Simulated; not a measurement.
**Reading a saddle point**

A first-order saddle point of CH4AlClF2, singlet, PBE0-D4/def2-TZVP, with one imaginary mode of 643i cm⁻¹:

Al1  (-1.059, 0.024, 0.072)
C2  (0.850, -0.573, -0.090)
F3  (-1.965, -0.160, -1.287)
F4  (-1.762, -0.235, 1.536)
H5  (0.571, 1.083, 0.023)
Cl6  (-0.247, 2.254, 0.093)
H7  (0.887, -1.368, 0.665)
H8  (1.782, -0.015, 0.076)
H9  (0.942, -1.011, -1.088)
(Å)

Program: an electronic-structure code. Basis: def2-TZVPP and def2-QZVPP. Cores are frozen in the correlated methods. Extrapolation: Hartree–Fock as exp(−7.88 √X), correlation as X^−2.97.

Problem. Which contacts change along the imaginary mode, and what lies on either side? (A judgement: the text doesn't fix the answer.)

Solution. Computed: The step is CH₃AlF₂ ([CH3][Al]([F])[F]) + HCl → AlClF₂ ([F][Al]([F])[Cl]) + CH₄, with the molecules in contact on both sides. Shortening one way: Al1–Cl6, C2–H5; lengthening the same way: Al1–C2, H5–Cl6.
| pair | one side (Å) | saddle (Å) | other side (Å) |
| --- | --- | --- | --- |
| Al1–Cl6 | 2.59 | 2.37 | 2.08 |
| C2–H5 | 4.02 | 1.68 | 1.10 |
| Al1–C2 | 1.93 | 2.01 | 2.56 |
| H5–Cl6 | 1.29 | 1.43 | 2.79 |

Problem. Which side is lower, and how far does the saddle lie above each? (An estimate is asked for; the value comes from the calculation.)

Solution. By the calculation: The side with Al1–Cl6, C2–H5 short is lower by 1.391 eV; the saddle lies 1.954 eV above it and 0.563 eV above the other (CCSD(T) at an estimated basis limit (MP2 extrapolated from triple and quadruple zeta, plus CCSD(T) − MP2 in triple zeta); electronic energies).

No T1 diagnostic of these runs exceeds 0.012.

Hydrogen chloride, the by-product of chloride precursors, can attack films and sites by steps of this kind.

Labels in which every atom is bracketed show which atoms are joined, not bond orders.

For scale, one of the runs: CCSD(T)/def2-TZVPP, 233 basis functions, launched by `dft run in.yaml --threads 4 --pin off --events-out ev --progress --plain --max-ram 9574MiB`. Hardware: 4 CPU threads of an Intel Xeon, shared host. Wall time 2.4 min; peak host memory 4.1 GiB.
